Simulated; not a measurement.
A nudged elastic band was laid between two geometries of CH₅BSi₂ (9 atoms, charge 0, multiplicity 1).

Method: RKS PBE0/STO-3G.

```yaml
movable_images: 5
climbing_image: yes
spring: 5.0 eV/Å²
optimiser: quadratic models (default)
start_path: through a guess of the saddle point
force_threshold: 0.03 eV/Å
iteration_limit: 60
end_points: relaxed
```

Image 0:

```xyz
9
Properties=species:S:1:pos:R:3
B 0.490 2.606 -0.312
Si -0.339 1.105 0.064
C 0.485 -0.507 0.128
Si -0.259 -2.016 0.117
H 1.027 3.639 -0.317
H -1.769 1.066 -0.130
H 1.573 -0.479 0.196
H 0.482 -3.248 0.206
H -1.690 -2.164 0.047
```

Image 6:

```xyz
9
Properties=species:S:1:pos:R:3
B -0.447 2.109 -0.762
Si 0.392 1.196 0.471
C 0.437 -0.605 0.656
Si -0.289 -1.786 -0.297
H -0.988 2.739 -1.576
H 1.118 1.949 1.465
H 1.024 -0.948 1.511
H -0.159 -3.193 -0.017
H -1.087 -1.461 -1.450
```

(1) Which bonds break or form, and what moves?

(2) Give the energies along the band, and the barrier.

(3) What is the geometry of the highest image?

(4) What are the harmonic wavenumbers there?

## Answers

(1) No bond is made or broken. The dihedral H6–Si2–C3–H7 goes from 175 to 0°.

(2) The run converged. The highest image is number 3 of 0 to 6, 0.220 eV above the first end and 0.184 eV above the last; the last end lies 0.035 eV above the first. A vibrational analysis at the climbing image gives one clearly imaginary mode, 145i cm⁻¹: a first-order saddle point. Limits of this set-up: minimal basis.

| image | path coordinate (Å) | energy (eV) | dihedral H6–Si2–C3–H7 (°) |
| --- | --- | --- | --- |
| 0 | 0.00 | 0.000 | 175 |
| 1 | 1.00 | 0.048 | -167 |
| 2 | 2.00 | 0.159 | -139 |
| 3 | 3.00 | 0.220 | -106 |
| 4 | 3.96 | 0.165 | -69 |
| 5 | 4.93 | 0.072 | -31 |
| 6 | 5.89 | 0.035 | 0 |

(3) 
```xyz
9
Properties=species:S:1:pos:R:3
B 0.212 2.246 -0.782
Si -0.170 1.198 0.573
C 0.445 -0.536 0.658
Si -0.135 -1.829 -0.236
H 0.660 3.073 -1.471
H -1.452 1.434 1.203
H 1.263 -0.728 1.356
H 0.385 -3.169 -0.112
H -1.208 -1.689 -1.188
```

(4) 145i, 120, 204, 228, 383, 470, 602, 616, 745, 825, 880, 898, 1062, 1082, 1171, 1340, 2644, 2676, 2738, 3121, 3459 cm⁻¹.

Time of the run: 24 s on 1 thread of AMD EPYC 9R45 96-Core Processor (Zen 5) (shared host), peak memory 0.12 GiB.
